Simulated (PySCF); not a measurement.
H3AlOS (SMILES [OH][AlH][SH]), singlet, at a GFN2-xTB geometry (such geometries of metal compounds can be far from the true shape), with bond 4-3 at 2.4 times its length. Base run: CASSCF(2,4)/6-31G* (PySCF).

Here is a job for PySCF.
```python
from pyscf import gto, scf, mcscf
import numpy

mol = gto.M(
    atom='''
Al   -0.45041401    0.25242375   -0.59623630
H    -1.41323612   -0.14376553   -1.69458447
O    -0.05990765    1.83455493   -0.41839269
H     0.31810601    4.07526683   -0.37976611
S     0.40993002   -1.26586338    0.73772836
H     1.09140109   -0.32855334    1.39144248
''',
    basis='6-31g*',
    verbose=4,
)

mf = scf.RHF(mol)
mf.kernel()
mc = mcscf.CASSCF(mf, 4, 2)
mc.fix_spin_(ss=0.0)
mc.kernel()
occ = numpy.linalg.eigvalsh(mc.fcisolver.make_rdm1(mc.ci, mc.ncas, mc.nelecas))[::-1]
ss = mc.fcisolver.spin_square(mc.ci, mc.ncas, mc.nelecas)[0]
print('natural occupations', occ.round(4), ' <S^2>', round(ss, 4))
```

Variants of this job, named by their change:

```tsv
change	ΔE vs base (mEh)	natural occupations	<S^2> of the state	core-seconds (rough)	outcome
base	0.000	1.98 0.01 0.01 0.00	0.00	20	converged
active space = 6 electrons, 4 orbitals	-131.0	2.00 2.00 1.05 0.95	0.00	10	converged
orbitals = fixed (CASCI); correction = SC-NEVPT2	-389.1	2.00 0.00 0.00 0.00	0.00	0.8	converged
fix_spin_ = off	0.000	1.98 0.01 0.01 0.00	0.00	20	converged
active space = 4 electrons, 5 orbitals	___	___	0.00	8	converged
correction = SC-NEVPT2	-400.7	1.98 0.01 0.01 0.00	0.00	10	converged
active space = 2 electrons, 3 orbitals	___	___	0.00	20	converged
start = MP2 natural orbitals	-131.1	1.05 0.95 0.00 0.00	0.00	6	converged
solver = newton	-0.001	1.98 0.01 0.01 0.00	0.00	8	converged
active space = 8 electrons, 8 orbitals	-	-	-	-	not converged
state_average = 2 states	___	-	-	6	converged
```

Q: Complete the blanks.

A: 
- active space = 4 electrons, 5 orbitals, ΔE vs base (mEh): -155.6
- active space = 4 electrons, 5 orbitals, natural occupations: 1.98 1.05 0.94 0.02 0.01
- active space = 2 electrons, 3 orbitals, ΔE vs base (mEh): 3.196
- active space = 2 electrons, 3 orbitals, natural occupations: 1.98 0.01 0.01
- state_average = 2 states, ΔE vs base (mEh): -85.476

Active orbitals are taken around the Fermi level unless the row says otherwise; CASSCF can end in different local minima, and two programs can end on different orbitals. Here the base run stops in a higher, nearly closed-shell solution although the O–H bond is stretched: the same CASSCF(2,4) started from MP2 natural orbitals reaches a diradical solution 131.1 mEh lower. State-averaged rows give the lowest state.
